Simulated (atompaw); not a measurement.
# Pseudopotential generation for Mn: PAW (atompaw), PBE, scalar-relativistic.

The input file (atompaw 4.2.0.5):

```
Mn 25
GGA-PBE scalarrelativistic loggrid 1500 logderivrange -6 5 276
4 4 3 0 0 0
4 0 1.5
4 1 0
3 2 5.5
0 0 0
c
c
c
v
c
v
v
v
2
2.35 2.00 2.10 2.15
y
1.35
n
n
y
1.15
n
custom rrkj gramschmidtortho sinc
3 1 troulliermartins
2.35
2.35
1.25
1.70
2.35
2.35
PWSCFOUT
UPFDX 0.0125d0 UPFXMIN -7.d0 UPFZMESH 25.d0
END
```

Command:

```bash
atompaw < Mn.input > Mn.log
```

The program printed (summary file):

```
Completed calculations for Mn (AE)

 Exchange-correlation type: GGA, Perdew-Burke-Ernzerhof

 Radial integration grid is logarithmic
 r0 =   3.3078265E-04 h =   8.2695663E-03   n =      1500 rmax =   8.0000000E+01

 Scalar relativistic calculation

 AEatom converged in  43 iterations
   nz     =  25.00
   delta  =       6.666685103982E-17

 All Electron Orbital energies:
  n  l      occupancy      energy
  1  0      2.0000000E+00 -4.7239288E+02
  2  0      2.0000000E+00 -5.4484999E+01
  3  0      2.0000000E+00 -6.1402950E+00
  4  0      1.5000000E+00 -3.3683270E-01
  2  1      6.0000000E+00 -4.6126056E+01
  3  1      6.0000000E+00 -3.8466643E+00
  4  1      0.0000000E+00 -8.2864691E-02
  3  2      5.5000000E+00 -3.5951338E-01

 Total energy
   Total                    :    -2316.62698266425377

 ---
 Completed calculations for Mn (SC)

 Exchange-correlation type: GGA, Perdew-Burke-Ernzerhof

 Radial integration grid is logarithmic
 r0 =   3.3078265E-04 h =   8.2695663E-03   n =      1500 rmax =   8.0000000E+01

 Scalar relativistic calculation

 SCatom converged in   1 iterations
   nz     =  25.00
   delta  =       3.964095464910E-17

 Valence Electron Orbital energies:
  n  l      occupancy      energy
   4  0      1.5000000E+00 -3.3683270E-01
   3  1      6.0000000E+00 -3.8466643E+00
   4  1      0.0000000E+00 -8.2864691E-02
   3  2      5.5000000E+00 -3.5951338E-01

 Total energy
   Total                    :    -2316.62698265843937
   Valence                  :     -229.17542391782570

 PAW parameters:
       lmax =            2
         rc =    2.3609296202587382
        irc =         1074
   rc_shape =    2.0009837288953629
    rc_vloc =    2.1027885054891047
    rc_core =    2.1556167488576206
   Vloc: Norm-conserving Troullier-Martins with l= 3;e=   1.0000E+00
   Projector type: RRKJ pseudization + Gram-Schmidt ortho.
   Sinc^2 compensation charge shape zeroed at   2.0010E+00

 Number of basis functions     6
 No.   n  nodes  l      Energy         Cp coeff         Occ
  1    4    3    0   -0.3368327E+00  0.1000000E+01  0.1500000E+01
  2  999    4    0    0.1350000E+01  0.1912123E-01  0.0000000E+00
  3    3    1    1   -0.3846664E+01  0.1000000E+01  0.6000000E+01
  4    4    2    1   -0.8286469E-01  0.4336443E+00  0.0000000E+00
  5    3    0    2   -0.3595134E+00  0.1000000E+01  0.5500000E+01
  6  999    1    2    0.1150000E+01 -0.2030944E+00  0.0000000E+00

 Eigenvalues of overlap operator (in the basis of projectors):
    1        1.99082102E-02
    2        1.01705191E-01
    3        3.59891975E+00
    4        3.74656440E+00
    5        2.26457116E+01
    6        2.32408831E+03

 Orbital leakage outside PAW augmentation regions
   orb  is_core?  %out_of_sphere
   1 0    T          -0.00
   2 0    T           0.00
   3 0    T           0.08
   4 0    F          73.04
   2 1    T           0.00
   3 1    F           0.33
   4 1    F          91.88
   3 2    F           9.70

 Summary of PAW energies
   Total valence energy     :   -229.17543133106329
   Smooth energy            :     20.81091268910112
   One center               :   -249.98634402016441
   Smooth kinetic           :     44.32113845456124
   Vloc energy              :    -16.19363764887091
   Smooth exch-corr         :    -10.31201259516432
   One-center xc            :    -93.73032479583949
```

The run took about 12 s on one core of a shared server CPU.
